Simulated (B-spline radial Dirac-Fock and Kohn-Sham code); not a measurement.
Kohn-Sham estimates against Dirac-Fock for the levels of Ra⁸⁴⁺

System: radium as Ra⁸⁴⁺ in the configuration 1s2 2s2.

The density-functional columns are spherical, spin-unpolarised Dirac-Kohn-Sham results without Breit or QED terms: −ε is minus the orbital energy of the initial state and ΔSCF the difference of two total energies. The reference in the last column comes from Dirac-Fock ΔSCF + Breit + QED. All numbers are from a radial finite-basis atomic code, in eV; a selection of levels is shown. For the 1s level of heavy atoms much of the gap between ΔSCF and the reference is the Breit and QED part, -533.2 eV here; for other levels the error of the functional can be larger.

```
level    LDA −ε  LDA ΔSCF  Dirac-Fock
   1s  115406.8  116207.0    115655.6
   2s   28949.2   29141.6     29047.5
```

For the outermost level NIST gives 29050 ± 200 eV (theoretical); the differences from it are LDA −ε -100.78, LDA ΔSCF +91.58, Dirac-Fock -2.52 eV.

Values without a named source are computed, but for edge energies of neutral atoms, which are taken from tables.
